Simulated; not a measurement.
Species: the uranium ion U73+. Configuration: [Ar] 3d1.

All-electron calculation, non-relativistic Kohn-Sham, TPSS, spin-polarised, spherical densities, point nucleus; open shells are filled with parallel spins first (spin-orbit coupling, left out, can overturn this in heavy ions); meta-GGA in the generalised Kohn-Sham scheme; relativity is left out, which matters for an element this heavy. Program: a radial shooting solver on a logarithmic mesh with Libxc functionals.

Energy parts (eV):
| part | energy |
|---|---|
| total | -528533.69 |
| kinetic | 528507.71 |
| electron-nucleus | -1102501.22 |
| Hartree | 51223.30 |
| exchange-correlation | -5763.48 |

Orbitals (lengths in bohr, moments of r in powers of bohr):
| orbital | occ. | eigenvalue (eV) | <1/r> | <r^2> |
|---|---|---|---|---|
| 1s up | 1 | -106522.1 | 91.46 | 0.0003606 |
| 1s down | 1 | -106522.1 | 91.46 | 0.0003606 |
| 2s up | 1 | -23251.84 | 21.89 | 0.005432 |
| 2s down | 1 | -23243.16 | 21.90 | 0.005429 |
| 2p up | 3 | -22739.80 | 21.88 | 0.003985 |
| 2p down | 3 | -22733.41 | 21.88 | 0.003983 |
| 3s up | 1 | -9448.148 | 9.205 | 0.02931 |
| 3s down | 1 | -9440.784 | 9.197 | 0.02934 |
| 3p up | 3 | -9239.287 | 9.158 | 0.02635 |
| 3p down | 3 | -9230.596 | 9.150 | 0.02639 |
| 3d up | 1 | -8908.233 | 9.061 | 0.01933 |
| 3d down | 0 | -8896.150 | 9.057 | 0.01935 |

The highest occupied level is 3d up at -8908.2 eV. The density falls to 0.001 e/bohr^3 at r = 0.49 bohr. Spin moment in Bohr magnetons: 1.

Cost: the calculation behind this took 0.1 s (wall time) on one thread (processor not recorded).
